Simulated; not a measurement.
Values are calculated unless marked as measured or tabulated.
Species: At2+. Configuration: [Hg] 6p3 (the NIST ground configuration). Level of theory: non-relativistic Kohn-Sham, exchange-only PBE, spin-polarised, spherical densities, point nucleus; open shells are filled with parallel spins first (spin-orbit coupling, left out, can overturn this in heavy ions); relativity is left out, which matters for an element this heavy (a radial shooting solver on a logarithmic mesh with Libxc functionals).

Radial electron density D(r) = 4 pi r^2 rho(r):

| r (bohr) | D(r) (e/bohr) | spin D(r) |
|---|---|---|
| 0.0005908 | 1.753 | -0.00000814 |
| 0.0008007 | 3.107 | -0.0000143 |
| 0.001076 | 5.360 | -0.0000242 |
| 0.001459 | 9.225 | -0.0000400 |
| 0.001977 | 15.52 | -0.0000623 |
| 0.00268 | 25.30 | -0.0000854 |
| 0.003603 | 39.10 | -0.0000831 |
| 0.004883 | 57.86 | 0.0000307 |
| 0.006617 | 79.44 | 0.000500 |
| 0.008897 | 98.50 | 0.00186 |
| 0.01206 | 109.2 | 0.00536 |
| 0.01634 | 107.4 | 0.0128 |
| 0.02215 | 101.3 | 0.0253 |
| 0.02978 | 109.4 | 0.0384 |
| 0.04035 | 137.4 | 0.0390 |
| 0.05469 | 155.6 | 0.0138 |
| 0.07353 | 140.7 | -0.00811 |
| 0.09965 | 131.5 | 0.0324 |
| 0.1351 | 147.9 | 0.0755 |
| 0.183 | 122.4 | 0.00729 |
| 0.2461 | 90.48 | 0.0467 |
| 0.3335 | 104.5 | 0.141 |
| 0.452 | 76.70 | -0.00186 |
| 0.6077 | 35.58 | 0.219 |
| 0.8236 | 28.24 | 0.292 |
| 1.116 | 18.70 | -0.0591 |
| 1.513 | 7.714 | 0.746 |
| 2.034 | 3.996 | 1.73 |
| 2.756 | 1.906 | 1.25 |
| 3.736 | 0.4458 | 0.343 |
| 5.022 | 0.04309 | 0.0370 |
| 6.807 | 0.001087 | 0.00101 |

D(r) has 4 maxima, at r = 0.0133, 0.0547, 0.139, 0.342 bohr, and minima at 0.0229, 0.0927, 0.248 bohr, inside which lie 1.92, 11.47, 30.62 electrons.

Timing: the run behind this took 0.44 s of wall time on one thread (processor not recorded).
